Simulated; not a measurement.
Values are calculated unless marked as measured or tabulated.
S IV, 13 electrons, occupied as [Ne] 3s2 3p1. Level of theory: non-relativistic Kohn-Sham, TPSS, spin-polarised, spherical densities, point nucleus; open shells are filled with parallel spins first; meta-GGA in the generalised Kohn-Sham scheme (a radial shooting solver on a logarithmic mesh with Libxc functionals).

Normalised radial functions P(r) = r R(r), r in bohr:

```
   r/bohr * 2p up, o 3p down (the largest magnitude, 1.45, reaches the edge; | marks zero, & curves that meet)
 0.003528                             &
 0.004485                             &
 0.005656                             &
  0.00719                             &
  0.00914                             &
  0.01153                             &
  0.01465                             &
  0.01863                             o*
  0.02368                             o*
  0.02986                             |o*
  0.03796                             |o *
  0.04826                             |o  *
  0.06086                             | o   *
  0.07737                             |  o    *
  0.09836                             |   o      *
    0.125                             |    o         *
   0.1577                             |     o            *
   0.2005                             |      o               *
   0.2548                             |       o                 *
   0.3214                             |      o                   *
   0.4086                             |    o                    *
   0.5194                             | o                   *
   0.6603                          o  |                *
   0.8327                     o       |          *
    1.059                o            |     *
    1.346              o              | *
    1.697              o              |*
    2.157                  o          *
    2.743                      o      *
    3.486                          o  *
    4.397                            o*
    5.589                             &
```

2p up: eigenvalue -199.05 eV, 0 radial nodes, <r> = 0.441 bohr, 90 % of the charge inside 0.734 bohr. 3p down (empty): eigenvalue -39.244 eV, 1 radial node at r = 0.571 bohr, <r> = 1.68 bohr, 90 % of the charge inside 2.53 bohr.

Timing: the run behind this took 0.17 s (wall time) on one thread (processor not recorded).
